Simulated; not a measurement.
Th III, configuration [Rn] 5f2 (not the ground configuration). All-electron calculation, Dirac Kohn-Sham, PBE, spin-unpolarised, spherical densities, point nucleus; open shells fill j = l - 1/2 first. Program: a radial shooting solver on a logarithmic mesh with Libxc functionals.

Unscreened Slater integrals over Kohn-Sham orbitals (cm^-1). Large and small components are both included. Empty in this configuration: 5f7/2.

integral,value
"F0(5f5/2,5f5/2)",114310
"F2(5f5/2,5f5/2)",54025
"F4(5f5/2,5f5/2)",34279
"F0(5f5/2,6p3/2)",103820
"F2(5f5/2,6p3/2)",48773
"G2(5f5/2,6p3/2)",37749
"G4(5f5/2,6p3/2)",26763
"F0(5f5/2,6p1/2)",111900
"G2(5f5/2,6p1/2)",44801
"F0(5f5/2,6s1/2)",119220
"G3(5f5/2,6s1/2)",40661
"F0(5f5/2,5f7/2)",112320
"F2(5f5/2,5f7/2)",52945
"F4(5f5/2,5f7/2)",33552
"G2(5f5/2,5f7/2)",52901
"G4(5f5/2,5f7/2)",33531
"G6(5f5/2,5f7/2)",24256
"F0(6p3/2,6p3/2)",98719
"F2(6p3/2,6p3/2)",54039
"F0(6p3/2,6p1/2)",104410
"G2(6p3/2,6p1/2)",54334
"F0(6p3/2,6s1/2)",109120
"G1(6p3/2,6s1/2)",64812
"F0(6p3/2,5f7/2)",102440
"F2(6p3/2,5f7/2)",48512
"G2(6p3/2,5f7/2)",38195
"G4(6p3/2,5f7/2)",26962
"F0(6p1/2,6p1/2)",111710
"F0(6p1/2,6s1/2)",117940
"G1(6p1/2,6s1/2)",80611
"F0(6p1/2,5f7/2)",110180
"G4(6p1/2,5f7/2)",31226
"F0(6s1/2,6s1/2)",125700
"F0(6s1/2,5f7/2)",117170
"G3(6s1/2,5f7/2)",40135
"F0(5f7/2,5f7/2)",110420
"F2(5f7/2,5f7/2)",51956
"F4(5f7/2,5f7/2)",32895
"F6(5f7/2,5f7/2)",23785

The calculation behind this took 0.29 s of wall time on one thread of Arm Neoverse N1. The host was shared, so the time is rough.
